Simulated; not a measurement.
Values are calculated unless marked as measured or tabulated.
Mg3+, 9 electrons, occupied as [He] 2s2 2p5. Level of theory: scalar-relativistic Kohn-Sham, BLYP, spin-polarised, spherical densities, point nucleus; open shells are filled with parallel spins first (a radial shooting solver on a logarithmic mesh with Libxc functionals).

Normalised radial functions P(r) = r R(r), r in bohr:

r,2p up,2p down
0.009362,0.0048,0.0048
0.01269,0.0086,0.0086
0.01706,0.0152,0.0150
0.02312,0.0268,0.0265
0.03133,0.0467,0.0464
0.04246,0.0803,0.0797
0.05755,0.1351,0.1340
0.07737,0.2181,0.2163
0.1049,0.3441,0.3412
0.1421,0.5175,0.5130
0.1926,0.7322,0.7257
0.261,0.9589,0.9502
0.3538,1.1402,1.1303
0.4756,1.2008,1.1930
0.6446,1.0929,1.0908
0.8736,0.8293,0.8343
1.184,0.5009,0.5105
1.605,0.2256,0.2344
2.157,0.0716,0.0764

2p up: eigenvalue -97.591 eV, 0 radial nodes, <r> = 0.638 bohr, 90 % of the charge inside 1.07 bohr. 2p down: eigenvalue -94.734 eV, 0 radial nodes, <r> = 0.645 bohr, 90 % of the charge inside 1.09 bohr.

Run time: the calculation behind this took 0.12 s of wall time on one thread (processor not recorded).
